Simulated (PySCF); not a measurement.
The aim was a calculation of CH₄F₂GeO₂, singlet, at a GFN2-xTB geometry with WB97X/6-31G run with PySCF.

Here is a job for PySCF.
```python
from pyscf import gto, scf, dft

mol = gto.Mole()
mol.atom = '''
    C    -2.33129374   -0.33590795    0.91372663
    O    -1.27184066    0.50205532    0.44387401
    Ge    0.26926666    0.04403082   -0.08460113
    O     1.09359928   -1.04819646    0.92497678
    F     1.12854884    1.49618845   -0.26201991
    F     0.28048922   -0.61465016   -1.67869182
    H    -1.99605163   -0.98224799    1.72533238
    H    -2.73307158   -0.94705027    0.10477048
    H    -3.10115608    0.34380883    1.27834390
    H     1.94609728   -1.37276425    0.63202853
'''
mol.basis = '6-31g'
mol.verbose = 4
mol.build()

mf = dft.RKS(mol)
mf.xc = 'wb97x'
mf.omega = 0.5669
mf.kernel()
```

What the program printed (banner, timings and long lists left out):

```
PySCF version 2.14.0

[INPUT] verbose = 4
[INPUT] num. atoms = 10
[INPUT] num. electrons = 76
[INPUT] charge = 0
[INPUT] spin (= nelec alpha-beta = 2S) = 0
[INPUT] symmetry False subgroup None
[INPUT] Mole.unit = angstrom
[INPUT] Symbol           X                Y                Z      unit          X                Y                Z       unit  Magmom
[INPUT]  1 C     -2.331293740000  -0.335907950000   0.913726630000 AA   -4.405506684513  -0.634774028564   1.726693083422 Bohr   0.0
[INPUT]  2 O     -1.271840660000   0.502055320000   0.443874010000 AA   -2.403430521486   0.948747054181   0.838800312712 Bohr   0.0
[INPUT]  3 Ge     0.269266660000   0.044030820000  -0.084601130000 AA    0.508840241876   0.083206190840  -0.159872965529 Bohr   0.0
[INPUT]  4 O      1.093599280000  -1.048196460000   0.924976780000 AA    2.066603129222  -1.980804234139   1.747952785782 Bohr   0.0
[INPUT]  5 F      1.128548840000   1.496188450000  -0.262019910000 AA    2.132648225796   2.827386401238  -0.495145869083 Bohr   0.0
[INPUT]  6 F      0.280489220000  -0.614650160000  -1.678691820000 AA    0.530047806693  -1.161520464820  -3.172267787348 Bohr   0.0
[INPUT]  7 H     -1.996051630000  -0.982247990000   1.725332380000 AA   -3.771990911192  -1.856179687505   3.260405672044 Bohr   0.0
[INPUT]  8 H     -2.733071580000  -0.947050270000   0.104770480000 AA   -5.164756765032  -1.789665636495   0.197987513139 Bohr   0.0
[INPUT]  9 H     -3.101156080000   0.343808830000   1.278343900000 AA   -5.860335660730   0.649704527907   2.415719864008 Bohr   0.0
[INPUT] 10 H      1.946097280000  -1.372764250000   0.632028530000 AA    3.677590870961  -2.594148466094   1.194360824611 Bohr   0.0

nuclear repulsion = 554.85207483946
number of shells = 44
number of NR pGTOs = 216
number of NR cGTOs = 80
basis = 6-31g
ecp = {}

******** <class 'pyscf.dft.rks.RKS'> ********
method = RKS
initial guess = minao
damping factor = 0
level_shift factor = 0
DIIS = <class 'pyscf.scf.diis.CDIIS'>
diis_start_cycle = 1
diis_space = 8
diis_damp = 0
SCF conv_tol = 1e-09
SCF conv_tol_grad = None
SCF max_cycles = 50
direct_scf = True
direct_scf_tol = 1e-13
XC library pyscf.dft.libxc version 7.1.2
    S. Lehtola, C. Steigemann, M. J. T. Oliveira, and M. A. L. Marques,  SoftwareX 7, 1–5 (2018)
XC functionals = wb97x
    J.-D. Chai and M. Head-Gordon,  J. Chem. Phys. 128, 084106 (2008)
radial grids:
    Treutler-Ahlrichs [JCP 102, 346 (1995); DOI:10.1063/1.469408] (M4) radial grids

becke partition: Becke, JCP 88, 2547 (1988); DOI:10.1063/1.454033
pruning grids: <function nwchem_prune>
grids dens level: 3
symmetrized grids: False
atomic radii adjust function: <function treutler_atomic_radii_adjust>
small_rho_cutoff = 0
Set gradient conv threshold to 3.16228e-05
Initial guess from minao.
tot grids = 130680
init E= -2467.25657018832
  HOMO = -0.405323390856111  LUMO = -0.0588567734001928  gap/eV = 9.42784
cycle= 1 E= -2467.12088075916  delta_E= 0.136  |g|= 0.983  |ddm|= 3.08
  HOMO = -0.417585578629601  LUMO = 0.0811954709342926  gap/eV = 13.57252
cycle= 2 E= -2467.19376325108  delta_E= -0.0729  |g|= 0.856  |ddm|= 1.36
  HOMO = -0.490642659537046  LUMO = 0.0562471878477684  gap/eV = 14.88163
cycle= 3 E= -2467.30591954194  delta_E= -0.112  |g|= 0.042  |ddm|= 0.515
  HOMO = -0.482306046796344  LUMO = 0.0648293316775552  gap/eV = 14.88831
cycle= 4 E= -2467.30634422687  delta_E= -0.000425  |g|= 0.023  |ddm|= 0.0528
  HOMO = -0.483266284206506  LUMO = 0.0664177246420397  gap/eV = 14.95766
cycle= 5 E= -2467.30641929609  delta_E= -7.51e-05  |g|= 0.00414  |ddm|= 0.0165
  HOMO = -0.483139098605941  LUMO = 0.0660152611580136  gap/eV = 14.94325
cycle= 6 E= -2467.30642377787  delta_E= -4.48e-06  |g|= 0.00183  |ddm|= 0.00562
  HOMO = -0.483232864970541  LUMO = 0.0660219045758259  gap/eV = 14.94598
cycle= 7 E= -2467.30642455297  delta_E= -7.75e-07  |g|= 0.000383  |ddm|= 0.0018
  HOMO = -0.48314683744653  LUMO = 0.0660632320451118  gap/eV = 14.94477
cycle= 8 E= -2467.30642462311  delta_E= -7.01e-08  |g|= 0.000128  |ddm|= 0.000805
  HOMO = -0.483171184043871  LUMO = 0.0660629173481189  gap/eV = 14.94542
cycle= 9 E= -2467.30642463007  delta_E= -6.97e-09  |g|= 2.86e-05  |ddm|= 0.000223
  HOMO = -0.483166397140814  LUMO = 0.0660617444368983  gap/eV = 14.94526
cycle= 10 E= -2467.30642463067  delta_E= -6.01e-10  |g|= 1.12e-05  |ddm|= 8.26e-05
  HOMO = -0.483168484013841  LUMO = 0.0660615966105347  gap/eV = 14.94531
Extra cycle  E= -2467.3064246307  delta_E= -2.96e-11  |g|= 1.07e-05  |ddm|= 1.91e-05
converged SCF energy = -2467.3064246307
```

**Question.** Diagnose this run.

**Answer.** Omega was given in inverse ångström, but PySCF reads inverse bohr. The run ends without an error, but with the wrong result: -2467.30642 Eh against -2467.25407 Eh for the correct input (-32.85 kcal/mol). Mend: drop the line or give bohr^-1.
```diff
 mf.xc = 'wb97x'
-mf.omega = 0.5669
 mf.kernel()
```
